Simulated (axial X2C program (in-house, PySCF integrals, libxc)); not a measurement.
Ionising AtF

All values come from calculations with an in-house all-electron X2C program for linear molecules (integrals from PySCF), spin-free (one-electron X2C) or two-component (2c: spin–orbit coupling with atomic mean-field Coulomb and Gaunt terms, which also bring small scalar terms), in Dyall basis sets with cores contracted in-house; open shells are unrestricted.

Basis sets: At dyall-cv3z, F dyall-av3z.

| Hamiltonian | level | AtF state | Re (Å) | ωe (cm⁻¹) | De (eV) |
| --- | --- | --- | --- | --- | --- |
| spin-free | r2SCAN | M_S = 0, Λ = 0 | 2.007 | 576.9 | 2.97 |
| spin-free | PBE0 | M_S = 0, Λ = 0 | 1.996 | 592.1 | 2.87 |
| 2c | r2SCAN | Ω = 0 | 2.058 | 512.9 | 2.86 |
| 2c | PBE0 | Ω = 0 | 2.050 | 522.4 | 2.65 |

Adiabatic ionisation energy (minimum to minimum, no zero-point term) and constants of AtF⁺:

```tsv
Hamiltonian	level	AtF⁺ state	IE (eV)	Re (Å)	ωe (cm⁻¹)	De (eV)	fragments
spin-free	r2SCAN	M_S = 1/2, Λ = 1	10.30	1.937	660.4	2.60	At+ + F
spin-free	PBE0	M_S = 1/2, Λ = 1	10.24	1.925	678.2	2.60	At+ + F
2c	r2SCAN	Ω = 3/2	9.38	1.977	603.7	n/a	At+ + F
2c	PBE0	Ω = 3/2	9.34	1.966	620.5	n/a	At+ + F
```

**Question.** Add the zero-point terms to the ionisation energy at PBE0, 2c, and say whether the electron removed was bonding.

**Answer.** IE0 = IE + (ωe⁺ − ωe)/2 = 9.34 + (0.006) = 9.35 eV. Re changes by -0.084 Å, so the bond shortens, as on loss of an antibonding or a polarising non-bonding electron.

Each entry is the lowest single determinant of a limited PBE0 search at one distance. De goes to single-determinant-based atoms at the same level (for ions the charge split of lowest energy) and is withheld (n/a) where an atom does not fit its ground term or J level. Main or longest-lived isotopes. Some light 2c atoms are not at their ground J level, so De misses part of their lowering (0.04 eV or less). The functionals have no current term, which raises determinants with orbital currents.

Run times: 8 timed runs behind this (inputs of 2 atoms) took 6.3 to 14 s of wall time each (median 8.4 s), on 1 to 2 threads of various Arm Neoverse processors. The hosts were shared with other jobs.
